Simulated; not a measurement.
All-electron atom: Hs V in [Rn] 5f14 6d4 (the NIST ground configuration).

Calculated with a radial shooting solver on a logarithmic mesh with Libxc functionals: Dirac Kohn-Sham, PBE, spin-unpolarised, spherical densities, point nucleus; open shells fill j = l - 1/2 first.

Energy parts (hartree):
part                        energy
total                  -42961.5948
kinetic                 60010.0669
electron-nucleus      -117649.1764
Hartree                 15330.9166
exchange-correlation     -653.4019

Orbitals (lengths in bohr, moments of r in powers of bohr; r(max) is where P^2 peaks; r(90%) holds 90 % of the orbital's charge):
| orbital | occ. | eigenvalue (hartree) | r(max) | <r^4> | <r> | r(90%) |
|---|---|---|---|---|---|---|
| 1s1/2 | 2 | -6414.184 | 0.005743 | 7.715e-08 | 0.01044 | 0.0198 |
| 2s1/2 | 2 | -1281.576 | 0.03694 | 9.520e-06 | 0.04296 | 0.0692 |
| 2p1/2 | 2 | -1240.075 | 0.02477 | 5.138e-06 | 0.03382 | 0.0589 |
| 2p3/2 | 4 | -914.2166 | 0.03612 | 0.00001386 | 0.04655 | 0.0759 |
| 3s1/2 | 2 | -340.5234 | 0.1060 | 0.0003421 | 0.1134 | 0.169 |
| 3p1/2 | 2 | -322.0802 | 0.09702 | 0.0002817 | 0.1055 | 0.161 |
| 3p3/2 | 4 | -243.9102 | 0.1191 | 0.0005764 | 0.1282 | 0.193 |
| 3d3/2 | 4 | -217.4616 | 0.09032 | 0.0003497 | 0.1095 | 0.171 |
| 3d5/2 | 6 | -203.5670 | 0.09581 | 0.0004210 | 0.1158 | 0.179 |
| 4s1/2 | 2 | -96.10486 | 0.2348 | 0.006498 | 0.2439 | 0.350 |
| 4p1/2 | 2 | -87.51003 | 0.2298 | 0.006379 | 0.2403 | 0.349 |
| 4p3/2 | 4 | -65.57270 | 0.2706 | 0.01186 | 0.2822 | 0.407 |
| 4d3/2 | 4 | -52.85760 | 0.2567 | 0.01141 | 0.2742 | 0.405 |
| 4d5/2 | 6 | -49.19880 | 0.2674 | 0.01330 | 0.2856 | 0.420 |
| 4f5/2 | 6 | -32.47360 | 0.2199 | 0.01129 | 0.2655 | 0.405 |
| 4f7/2 | 8 | -31.41442 | 0.2244 | 0.01213 | 0.2709 | 0.412 |
| 5s1/2 | 2 | -24.96866 | 0.4707 | 0.09786 | 0.4868 | 0.686 |
| 5p1/2 | 2 | -21.28335 | 0.4777 | 0.1097 | 0.4978 | 0.706 |
| 5p3/2 | 4 | -15.20581 | 0.5558 | 0.2050 | 0.5825 | 0.826 |
| 5d3/2 | 4 | -10.02574 | 0.5786 | 0.2853 | 0.6225 | 0.899 |
| 5d5/2 | 6 | -9.15319 | 0.6014 | 0.3375 | 0.6491 | 0.938 |
| 5f5/2 | 6 | -3.18135 | 0.6644 | 0.9450 | 0.7915 | 1.21 |
| 5f7/2 | 8 | -3.01604 | 0.6780 | 1.053 | 0.8117 | 1.24 |
| 6s1/2 | 2 | -5.38184 | 0.9527 | 1.918 | 1.023 | 1.44 |
| 6p1/2 | 2 | -4.15308 | 1.012 | 2.713 | 1.107 | 1.58 |
| 6p3/2 | 4 | -3.00850 | 1.213 | 5.841 | 1.340 | 1.91 |
| 6d3/2 | 4 | -1.65806 | 1.482 | 17.34 | 1.722 | 2.53 |
| 6d5/2 | 0 | -1.56207 | 1.559 | 21.06 | 1.810 | 2.65 |

The highest occupied level is 6d3/2 at -45.118 eV. For comparison, the ionisation energy in NIST's Atomic Spectra Database is 51.2 eV (semi-empirical). In exact Kohn-Sham theory the highest level is minus the ionisation energy, but local and semilocal functionals leave it too shallow, through self-interaction and a potential that decays too fast; potentials with the right tail come closer. Summed over all electrons, <r^2> = 47.37 bohr^2, which gives a Langevin (diamagnetic) susceptibility term of -37.5 x 10^-6 cm^3/mol.

Beside tabulated values, note that spin-unpolarised runs miss the spin-polarisation part of the exchange energy of open shells.

The run behind this needed 0.25 s of wall time on one thread (processor not recorded).
